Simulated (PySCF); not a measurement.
trans-Mo(NH3)2(CO)4, C4H6MoN2O4 (singlet state).
Geometry (PBE0-D3(BJ)/def2-SVP, Å), atoms numbered from 1 in this order:
```
atom  x, y, z in Å
Mo1   -0.0018    0.0008    0.0049
N2    -0.0278   -0.0050    2.2955
H3    -0.4852    0.8223    2.6751
H4     0.9073   -0.0314    2.6982
H5    -0.5285   -0.8096    2.6691
N6     0.0244    0.0028   -2.2860
H7     0.5278    0.8054   -2.6604
H8    -0.9098    0.0313   -2.6908
H9     0.4799   -0.8264   -2.6635
C10    2.0185   -0.0111    0.0015
O11    3.1735   -0.0178    0.0017
C12   -2.0219    0.0145   -0.0142
O13   -3.1766    0.0221   -0.0446
C14    0.0104    2.0207    0.0158
O15    0.0168    3.1755    0.0277
C16   -0.0146   -2.0198    0.0106
O17   -0.0209   -3.1748    0.0196
```

Method: PBE0-D3(BJ)/def2-SVP geometry optimisation, gas phase, def2 core potentials past Kr in PySCF.

(1) Which atoms are bound to Mo1, and at what distances?

(2) List the angles at Mo1.

(3) What is the shape at Mo1?

(4) What are the other bond lengths?

(5) Give some angles away from the centre.

## Answers

(1) 6 atoms: C14 2.020 Å, C12 2.020 Å, C10 2.020 Å, C16 2.021 Å, N2 2.291 Å, N6 2.291 Å. The nearest atom not counted as bound is H7, at 2.83 Å (others tie with it).

(2) 
| angle | degrees | distance of the outer atoms (Å) |
| --- | --- | --- |
| N2–Mo1–N6 | 179.9 | 4.58 |
| C14–Mo1–C16 | 179.5 | 4.04 |
| C10–Mo1–C12 | 179.4 | 4.04 |
| N2–Mo1–C10 | 90.7 | 3.07 |
| N6–Mo1–C14 | 90.3 | 3.06 |
| N6–Mo1–C16 | 90.2 | 3.06 |
| N6–Mo1–C12 | 90.1 | 3.06 |
| C12–Mo1–C16 | 90.0 | 2.86 |
| C10–Mo1–C16 | 90.0 | 2.86 |
| C10–Mo1–C14 | 90.0 | 2.86 |
| C12–Mo1–C14 | 90.0 | 2.86 |
| N2–Mo1–C12 | 89.9 | 3.05 |
| N2–Mo1–C14 | 89.8 | 3.05 |
| N2–Mo1–C16 | 89.7 | 3.05 |
| N6–Mo1–C10 | 89.2 | 3.03 |

(3) Octahedral: the three widest angles are 179.9°, 179.5° and 179.4°, the others run from 89.2° to 90.7°.

(4) C10–O11 and 3 like bonds 1.155 Å. (A selection.)

(5) Mo1–C10–O11 179.9°.

Charge 0, singlet. No PBE0-D3(BJ)/def2-SVP frequencies stand behind this structure, so it isn't proved a minimum.

Hardware: one thread, Intel Xeon Platinum 8259CL at 2.50 GHz (x86_64), on a shared host. Cost: 5.1 min, 0.95 GiB resident at most. These figures are those of the optimisation.
